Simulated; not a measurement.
Reactions of CH$_{6}$O$_{2}$SSi (`OCO[SiH2]S`).

Gas-phase electronic energies from the program, PBE0-D4/def2-TZVP geometries. CCSD(T)/CBS adds triple-zeta CCSD(T) − MP2 to the extrapolated MP2 energy (def2 sets, frozen cores). This one scheme is used for every species, atoms too. DFT in def2-TZVPP. No spin–orbit coupling; open shells (•) take unrestricted orbitals. Spin–orbit coupling would lower the free atoms: a little for C, O, S, Si. def2 core potentials past Kr. For Te outer-core shells are correlated without core-valence functions, so the limit isn't a true one: a few kJ/mol of doubt a bond, and 10 to 20 or more in all where bonds break to atoms. Each species was taken in one conformer, which may not be the lowest.

```tsv
reaction	ωB97X-V (kJ/mol)
`OCO[SiH2]S` + H₂ → `CO[SiH2]S` + H₂O	-53
`OCO[SiH2]S` → C• + 6 H• + 2 O• + S• + Si•	3938
`OCO[SiH2]S` + CH₃NH₂ → `NC[SiH2]S` + `OCO`	107
`OCO[SiH2]S` → `CO[SiH](O)S`	-148
`OCO[SiH2]S` + H₂S → `S[SiH2]S` + `OCO`	41
`OCO[SiH2]S` + H₂Te → `OC[TeH]` + `O[SiH2]S`	-1
`OCO[SiH2]S` → `CS[SiH](O)O`	-188
`OCO[SiH2]S` + H₂ → `OCO[SiH3]` + H₂S	58
`OCO[SiH2]S` + NH₃ → `N[SiH2]OCO` + H₂S	6
`OCO[SiH2]S` + H₂Te → `S[SiH2][TeH]` + `OCO`	41
```

Problem. Give the CCSD(T)/CBS values in the same order. (Estimate.)

Solution. The calculation gave: -62, 3930, 107, -157, 40, -16, -202, 61, 7, 34 kJ/mol.

Largest T1 diagnostic: 0.012, for Si•.

Wall times of runs on species here (2 to 12 atoms): PBE0-D4/def2-TZVPP single point (18 runs), 0.05 to 4.7 s each on 2 to 4 threads; CCSD(T)/def2-TZVPP single point (18 runs), 0.1 s to 3.8 min each on 2 to 4 threads, plus one NVIDIA H100 GPU for one of the runs. They ran on various AMD EPYC and Arm Neoverse processors (where recorded). Some hosts and some GPUs were shared, so the times are rough. The program was a development build.
